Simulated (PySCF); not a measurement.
Compound: trans-PtH2(CNMe)2, C₄H₈N₂Pt (singlet state).
Cartesian coordinates in Å at the PBE0-D3(BJ)/def2-SVP level; atoms count from 1:
```xyz
15
C4H8N2Pt angstrom
Pt     0.011   -0.005    0.001
H      1.667   -0.011   -0.006
C      0.014    1.925   -0.005
N      0.009    3.093   -0.012
C     -0.002    4.495   -0.021
H      0.819    4.878   -0.645
H      0.128    4.878    1.003
H     -0.957    4.868   -0.418
H     -1.643    0.001    0.009
C      0.001   -1.935    0.008
N     -0.007   -3.103    0.015
C     -0.015   -4.505    0.028
H     -0.081   -4.890   -1.001
H     -0.882   -4.876    0.596
H      0.906   -4.889    0.491
```

The calculation used PBE0-D3(BJ)/def2-SVP geometry optimisation, gas phase, def2 core potentials past Kr (PySCF).

(1) Which atoms are bound to Pt1, and at what distances?

(2) List the angles at Pt1.

(3) What is the shape at Pt1?

(4) What are the other bond lengths?

(5) Give some angles away from the centre.

Results:

(1) 4 atoms: H9 1.654 Å, H2 1.656 Å, C10 1.930 Å, C3 1.930 Å. The nearest atom not counted as bound is N11, at 3.10 Å (others tie with it).

(2) 
| angle | degrees | distance of the outer atoms (Å) |
| --- | --- | --- |
| H2–Pt1–H9 | 180.0 | 3.31 |
| C3–Pt1–C10 | 179.8 | 3.86 |
| H2–Pt1–C3 | 90.1 | 2.55 |
| H2–Pt1–C10 | 90.1 | 2.54 |
| H9–Pt1–C10 | 89.9 | 2.54 |
| C3–Pt1–H9 | 89.9 | 2.54 |

(3) Square planar: angles from 89.9° to 180.0°; τ4 = (360° − α − β)/141° = 0.00 with α and β the two widest (0 for a square, 1 for a tetrahedron).

(4) C3–N4, C10–N11 1.168 Å; N4–C5, N11–C12 1.402 Å; C5–H6 and 5 like bonds 1.100 Å.

(5) Pt1–C3–N4 179.6°, C3–N4–C5 179.8°.

Point group: near C2h, missed by 0.18 Å at most; the miss may be what the optimiser left on a soft mode. Charge 0, singlet. PBE0-D3(BJ)/def2-SVP frequencies: not computed here.

Time: 2.2 min; peak memory 0.58 GiB. Hardware: one thread of an Arm Neoverse V1, no GPU, shared host. These figures are those of the optimisation.
